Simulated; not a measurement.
Results of a calculation; reference values are marked as such.
Valence configurations of No II (all share [Rn]). Level of theory: scalar-relativistic Kohn-Sham, PBE, spin-polarised, spherical densities, finite nucleus; open shells are filled with parallel spins first (spin-orbit coupling, left out, can overturn this in heavy ions); Fermi nuclear charge, rms radius 5.9 fm (estimated from 0.836 A^(1/3) + 0.57 fm) (a radial shooting solver on a logarithmic mesh with Libxc functionals). Energies are relative to 5f14 7s1; eigenvalues in eV for spin up.

| valence | E (eV) | moment (Bohr magnetons) | e(5f) | e(6d) | e(7p) | e(7s) |
|---|---|---|---|---|---|---|
| 5f14 7s1 | 0.000 | 1 | -12.837 | - | - | -10.101 |
| 5f13 7s2 | 5.496 | 1 | -19.435 | - | - | -11.331 |
| 5f13 6d1 7s1 | 8.039 | 3 | -18.156 | -7.947 | - | -11.317 |
| 5f14 6d1 | 3.840 | 1 | -12.093 | -5.853 | - | - |
| 5f14 7p1 | 4.717 | 1 | -14.730 | - | -6.405 | - |
| 5f13 7s1 7p1 | 10.340 | 3 | -21.219 | - | -7.239 | -12.900 |
| 5f13 7s0.5 7p1.5 | 13.171 | 3 | -22.103 | - | -7.658 | -13.327 |
| 5f13.5 7s1.5 | 2.231 | 1 | -16.069 | - | - | -10.730 |
| 5f11 6d3 7s1 | 33.062 | 7 | -28.627 | -10.781 | - | -12.934 |
| 5f13.5 7s1 7p0.5 | 4.428 | 2 | -16.988 | - | -6.364 | -11.545 |

NIST lists [Rn] 5f14 7s1 as the ground configuration; this level of theory agrees among the configurations tried. The energies are those of spherical high-spin densities, not of single terms.

Timing: 10 timed runs behind this took 0.38 to 0.4 s of wall time each (median 0.39 s), on one thread (processor not recorded).
